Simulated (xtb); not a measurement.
xtb input (GFN1-xTB):

```bash
xtb mol.xyz --gfn 1 --sp --chrg 0 --uhf 0
```
mol.xyz:
```
2

Cd    -0.00000000    -0.00000000    -0.56714241
S      0.00000000     0.00000000     1.70142723
```

Output:

```
-----------------------------------------------------------
     |                   =====================                   |
     |                           x T B                           |
     |                   =====================                   |
     |                         S. Grimme                         |
     |          Mulliken Center for Theoretical Chemistry        |
     |                    University of Bonn                     |
      -----------------------------------------------------------

   xtb is free software: you can redistribute it and/or modify it under
   the terms of the GNU Lesser General Public License as published by
   the Free Software Foundation, either version 3 of the License, or
   (at your option) any later version.

   xtb is distributed in the hope that it will be useful,
   but WITHOUT ANY WARRANTY; without even the implied warranty of
   MERCHANTABILITY or FITNESS FOR A PARTICULAR PURPOSE.  See the
   GNU Lesser General Public License for more details.

   Cite this work as:
   * C. Bannwarth, E. Caldeweyher, S. Ehlert, A. Hansen, P. Pracht,
     J. Seibert, S. Spicher, S. Grimme, WIREs Comput. Mol. Sci., 2020, 11,
     e01493. DOI: 10.1002/wcms.1493

   for GFN2-xTB:
   * C. Bannwarth, S. Ehlert and S. Grimme., J. Chem. Theory Comput., 2019,
     15, 1652-1671. DOI: 10.1021/acs.jctc.8b01176
   for GFN1-xTB:
   * S. Grimme, C. Bannwarth, P. Shushkov, J. Chem. Theory Comput., 2017,
     13, 1989-2009. DOI: 10.1021/acs.jctc.7b00118
   for GFN0-xTB:
   * P. Pracht, E. Caldeweyher, S. Ehlert, S. Grimme, ChemRxiv, 2019, preprint.
     DOI: 10.26434/chemrxiv.8326202.v1
   for GFN-FF:
   * S. Spicher and S. Grimme, Angew. Chem. Int. Ed., 2020, 59, 15665-15673.
     DOI: 10.1002/anie.202004239

   for ALPB and GBSA implicit solvation:
   * S. Ehlert, M. Stahn, S. Spicher, S. Grimme, J. Chem. Theory Comput.,
     2021, 17, 4250-4261. DOI: 10.1021/acs.jctc.1c00471

   for ddCOSMO and CPCM-X implicit solvation:
   * M. Stahn, S. Ehlert, S. Grimme, J. Phys. Chem. A,
     2023, XX, XXXX-XXXX. DOI: 10.1021/acs.jpca.3c04382

   for DFT-D4:
   * E. Caldeweyher, C. Bannwarth and S. Grimme, J. Chem. Phys., 2017,
     147, 034112. DOI: 10.1063/1.4993215
   * E. Caldeweyher, S. Ehlert, A. Hansen, H. Neugebauer, S. Spicher,
     C. Bannwarth and S. Grimme, J. Chem. Phys., 2019, 150, 154122.
     DOI: 10.1063/1.5090222
   * E. Caldeweyher, J.-M. Mewes, S. Ehlert and S. Grimme, Phys. Chem. Chem. Phys.
     2020, 22, 8499-8512. DOI: 10.1039/D0CP00502A

   for sTDA-xTB:
   * S. Grimme and C. Bannwarth, J. Chem. Phys., 2016, 145, 054103.
     DOI: 10.1063/1.4959605

   in the mass-spec context:
   * V. Asgeirsson, C. Bauer and S. Grimme, Chem. Sci., 2017, 8, 4879.
     DOI: 10.1039/c7sc00601b
   * J. Koopman and S. Grimme, ACS Omega 2019, 4, 12, 15120-15133.
     DOI: 10.1021/acsomega.9b02011

   for metadynamics refer to:
   * S. Grimme, J. Chem. Theory Comput., 2019, 155, 2847-2862
     DOI: 10.1021/acs.jctc.9b00143

   for SPH calculations refer to:
   * S. Spicher and S. Grimme, J. Chem. Theory Comput., 2021, 17, 1701-1714
     DOI: 10.1021/acs.jctc.0c01306

   for ONIOM refer to:
   * C. Plett, A. Katbashev, S. Ehlert, S. Grimme, M. Bursch,
     Phys. Chem. Chem. Phys., 2023, 25, 17860-17868. DOI: 10.1039/D3CP02178E

   for DIPRO refer to:
   * J. Kohn, N. Gildemeister, S. Grimme, D. Fazzi, A. Hansen,
     J. Chem. Phys., 2023, just accepted.

   for PTB refer to:
   * S. Grimme, M. Mueller, A. Hansen, J. Chem. Phys., 2023, 158, 124111.
     DOI: 10.1063/5.0137838

   with help from (in alphabetical order)
   P. Atkinson, C. Bannwarth, F. Bohle, G. Brandenburg, E. Caldeweyher
   M. Checinski, S. Dohm, S. Ehlert, S. Ehrlich, I. Gerasimov, C. Hölzer
   A. Katbashev, J. Kohn, J. Koopman, C. Lavigne, S. Lehtola, F. März, M. Müller,
   F. Musil, H. Neugebauer, J. Pisarek, C. Plett, P. Pracht, F. Pultar,
   J. Seibert, P. Shushkov, S. Spicher, M. Stahn, M. Steiner, T. Strunk,
   J. Stückrath, T. Rose, and J. Unsleber

   ID    Z sym.   atoms
    1   48 Cd     1
    2   16 S      2

           -------------------------------------------------
          |                Calculation Setup                |
           -------------------------------------------------

           -------------------------------------------------
          |                 G F N 1 - x T B                 |
           -------------------------------------------------

        Reference                      10.1021/acs.jctc.7b00118
      * Hamiltonian:
        H0-scaling (s, p, d)           1.850000    2.250000    2.000000
        zeta-weighting                 0.000000
      * Dispersion:
        s8                             2.400000
        a1                             0.630000
        a2                             5.000000
        s9                             0.000000
      * Repulsion:
        kExp                           1.500000
        rExp                           1.000000
      * Coulomb:
        alpha                          2.000000
        third order                    atomic
        anisotropic                    false
      * Halogen bond correction:
        rad-scale                      1.300000
        damping                        0.440000

          ...................................................
          :                      SETUP                      :
          :.................................................:
          :  # basis functions                  14          :
          :  # atomic orbitals                  13          :
          :  # shells                            5          :
          :  # electrons                         8          :
          :  # halogen bonds                     0          :
          :  max. iterations                   250          :
          :  Hamiltonian                  GFN1-xTB          :
          :  restarted?                      false          :
          :  GBSA solvation                  false          :
          :  PC potential                    false          :
          :  electronic temp.          300.0000000     K    :
          :  accuracy                    1.0000000          :
          :  -> integral cutoff          0.2500000E+02      :
          :  -> integral neglect         0.1000000E-07      :
          :  -> SCF convergence          0.1000000E-05 Eh   :
          :  -> wf. convergence          0.2000000E-04 e    :
          :  Broyden damping             0.4000000          :
          :  net charge                          0          :
          :  unpaired electrons                  0          :
          ...................................................

 iter      E             dE          RMSdq      gap      omega  full diag
   1     -4.4760423 -0.447604E+01  0.527E+00    1.84       0.0  T
   2     -4.5184601 -0.424178E-01  0.400E+00    2.43       1.0  T
   3     -4.5305551 -0.120950E-01  0.164E+00    2.20       1.0  T
   4     -4.5306768 -0.121672E-03  0.340E-01    2.19       1.0  T
   5     -4.5306880 -0.112436E-04  0.760E-03    2.18       9.3  T
   6     -4.5306880 -0.499493E-09  0.448E-03    2.18      15.8  T
   7     -4.5306880 -0.110907E-10  0.105E-05    2.18    6746.3  T
   8     -4.5306880 -0.328626E-13  0.633E-08    2.18  100000.0  T

   *** convergence criteria satisfied after 8 iterations ***

         #    Occupation            Energy/Eh            Energy/eV
      -------------------------------------------------------------
         1        2.0000           -0.7913940             -21.5349
         2        2.0000           -0.4734579             -12.8834
         3        2.0000           -0.3716817             -10.1140
         4        2.0000           -0.3716817             -10.1140 (HOMO)
         5                         -0.2916269              -7.9356 (LUMO)
         6                         -0.1113568              -3.0302
         7                         -0.1113568              -3.0302
         8                          0.0302477               0.8231
         9                          0.0302477               0.8231
       ...                                ...                  ...
        13                          0.1138207               3.0972
      -------------------------------------------------------------
                  HL-Gap            0.0800548 Eh            2.1784 eV
             Fermi-level           -0.3316543 Eh           -9.0248 eV

 SCC (total)                   0 d,  0 h,  0 min,  0.003 sec
 SCC setup                      ...        0 min,  0.000 sec (  4.836%)
 Dispersion                     ...        0 min,  0.000 sec (  4.692%)
 classical contributions        ...        0 min,  0.000 sec (  1.464%)
 integral evaluation            ...        0 min,  0.001 sec ( 18.063%)
 iterations                     ...        0 min,  0.002 sec ( 48.810%)
 molecular gradient             ...        0 min,  0.000 sec ( 13.383%)
 printout                       ...        0 min,  0.000 sec (  8.170%)

         :::::::::::::::::::::::::::::::::::::::::::::::::::::
         ::                     SUMMARY                     ::
         :::::::::::::::::::::::::::::::::::::::::::::::::::::
         :: total energy              -4.522098797473 Eh    ::
         :: gradient norm              0.021439519503 Eh/a0 ::
         :: HOMO-LUMO gap              2.178400744746 eV    ::
         ::.................................................::
         :: SCC energy                -4.530688022372 Eh    ::
         :: -> electrostatic           0.010684275848 Eh    ::
         :: repulsion energy           0.009067586937 Eh    ::
         :: dispersion energy         -0.000478362038 Eh    ::
         :: halogen bond corr.         0.000000000000 Eh    ::
         :: add. restraining           0.000000000000 Eh    ::
         :: total charge              -0.000000000000 e     ::
         :::::::::::::::::::::::::::::::::::::::::::::::::::::

           -------------------------------------------------
          |                Property Printout                |
           -------------------------------------------------

    * Orbital Energies and Occupations

         #    Occupation            Energy/Eh            Energy/eV
      -------------------------------------------------------------
         1        2.0000           -0.7913940             -21.5349
         2        2.0000           -0.4734579             -12.8834
         3        2.0000           -0.3716817             -10.1140
         4        2.0000           -0.3716817             -10.1140 (HOMO)
         5                         -0.2916269              -7.9356 (LUMO)
         6                         -0.1113568              -3.0302
         7                         -0.1113568              -3.0302
         8                          0.0302477               0.8231
         9                          0.0302477               0.8231
        10                          0.0350025               0.9525
        11                          0.0350025               0.9525
        12                          0.0392801               1.0689
        13                          0.1138207               3.0972
      -------------------------------------------------------------
                  HL-Gap            0.0800548 Eh            2.1784 eV
             Fermi-level           -0.3316543 Eh           -9.0248 eV

  Mulliken/CM5 charges         n(s)   n(p)   n(d)
     1Cd    0.25588  0.34222   1.388  0.356  0.000
     2S    -0.25588 -0.34222   1.929  4.328 -0.001

Wiberg/Mayer (AO) data.
largest (>0.10) Wiberg bond orders for each atom

 ---------------------------------------------------------------------------
     #   Z sym  total        # sym  WBO       # sym  WBO       # sym  WBO
 ---------------------------------------------------------------------------
Note: The following floating-point exceptions are signalling: IEEE_DENORMAL
normal termination of xtb
     1  48 Cd   1.504 --     2 S    1.504
     2  16 S    1.504 --     1 Cd   1.504
 ---------------------------------------------------------------------------

Topologies differ in total number of bonds
Writing topology from bond orders to xtbtopo.mol

 dipole moment from electron density (au)
     X       Y       Z
  -0.0000  -0.0000  -1.7477  total (Debye):    4.442

           -------------------------------------------------
          | TOTAL ENERGY               -4.522098797473 Eh   |
          | GRADIENT NORM               0.021439519503 Eh/α |
          | HOMO-LUMO GAP               2.178400744746 eV   |
           -------------------------------------------------

------------------------------------------------------------------------
------------------------------------------------------------------------
 total:
 SCF:
```
